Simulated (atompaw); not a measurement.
How hard is this Re PAW (atompaw) potential?

atompaw 4.2.0.5 input, output lines left out:

```
Re 75
GGA-PBE scalarrelativistic loggrid 2001 logderivrange -9 5 351
6 6 5 4 0 0
6 0 1.5
6 1 0
5 2 5
0 0 0
c
c
c
c
v
v
c
c
c
v
v
c
c
v
c
3
2.20 1.65 2.15 1.45
n
n
y
3.6
n
y
0.15
n
modrrkj vanderbiltortho besselshape
4 1 vpsmatchnc
1.65
1.45
1.85
2.20
2.20
2.20
2.20
```

The pseudo-atom Hamiltonian at the reference potential is diagonalised in spherical Bessel functions j_l(qr) that vanish at 20 bohr, with q² up to the cutoff. All-electron valence levels (Ry): 5s -6.5406, 6s -0.6777, 5p -3.7312, 6p -0.2955, 5d -0.6635.

How do the lowest levels (Ry) of each channel move with the cutoff, and are there ghosts?

```tsv
cutoff (Ry)	s #1	s #2	s #3	p #1	p #2	p #3	d #1	f #1	f #2	Σ f·Δε (mRy)
8	-6.3599	-0.6376	-0.1044	-2.9297	-0.2472	-0.0333	-0.4755	0.0319	0.1348	6170.6
10	-6.4672	-0.6610	-0.1078	-3.3434	-0.2727	-0.0382	-0.5767	0.0319	0.1348	2932.5
15	-6.5325	-0.6760	-0.1102	-3.7075	-0.2943	-0.0421	-0.6559	0.0319	0.1348	199.1
18	-6.5426	-0.6773	-0.1105	-3.7260	-0.2953	-0.0423	-0.6626	0.0319	0.1348	39.8
21	-6.5551	-1.3512	-0.6772	-3.7295	-0.2955	-0.0423	-0.6628	0.0319	0.1348	43.9
30	-100.6564	-6.5397	-0.6776	-3.7304	-0.2955	-0.0423	-0.6633	0.0319	0.1348	8.2
35	-239.9172	-6.5405	-0.6777	-3.7309	-0.2955	-0.0423	-0.6635	0.0319	0.1348	2.2
40	-361.9751	-6.5405	-0.6777	-3.7311	-0.2955	-0.0423	-0.6635	0.0319	0.1348	1.3
45	-403.8532	-6.5405	-0.6777	-3.7311	-0.2955	-0.0423	-0.6635	0.0319	0.1348	1.1
55	-430.1268	-6.5406	-0.6777	-3.7311	-0.2955	-0.0423	-0.6635	0.0319	0.1348	0.5
60	-430.9388	-6.5406	-0.6777	-3.7311	-0.2955	-0.0423	-0.6635	0.0319	0.1348	0.3
400	-431.6896	-6.5406	-0.6777	-3.7312	-0.2955	-0.0423	-0.6635	0.0319	0.1348	0.0
```

Result: ghost state, extra bound levels that the all-electron valence spectrum of the same l lacks: s at -5873.4 eV (a true bound ghost makes a file unfit for plane-wave use); 10 mRy is reached at 30 Ry and 1 mRy at 50 Ry.

The atompaw run behind this took 13 s on one thread (processor not recorded).
